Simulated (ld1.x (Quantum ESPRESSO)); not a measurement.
## Building the PAW potential for copper (Cu) (Wu–Cohen, non-relativistic).

- Element: Cu (Z = 29)
- Generator: ld1.x (Quantum ESPRESSO) 7.5
- Type: PAW
- Functional: Wu–Cohen
- Relativity: non-relativistic
- Frozen core: [Ne] 3s2
- Valence charge: 17
- Reference configuration: 3p6 3d9.5 4s0 4p0 (charge +1.5)
- Partial waves: 4s (bound, empty): rcut 1.80, rcutus 2.20 bohr; 4s channel at 3.9 Ry: rcut 1.80, rcutus 2.20 bohr; 3p (bound): rc 1.05 bohr; 4p (bound, empty): rc 1.05 bohr; 3d (bound): rcut 0.60, rcutus 0.80 bohr; 3d channel at -0.3 Ry: rcut 0.60, rcutus 0.80 bohr
- Local potential: all-electron potential smoothed inside 0.75 bohr (lloc = -1)
- Core correction: Bessel-smoothed model core, default radius (core density twice the valence density)
- Augmentation charge: PSQ, inside the norm-conserving radii

All-electron outer shells of the reference configuration (Wu–Cohen, non-relativistic, ld1.x):

```tsv
shell	level (eV)	outermost node (bohr)	outermost maximum (bohr)
3s	-127.28	0.29	0.62
3p	-87.55	0.26	0.63
3d	-21.33	–	0.60
4s	-16.36	0.89	2.05
4p	-10.40	0.96	2.57
```

Problem. Does this generation succeed?

Solution. No. ld1.x (Quantum ESPRESSO) 7.5 stopped with "invmat: error in DGETRF": a PAW channel has rcut = rcutus, so it is not pseudised and its block of the matrix B = ⟨φ|χ⟩ is zero.

Time and hardware: the calculation behind this lasted 0.59 s of wall time on one thread (processor not recorded).
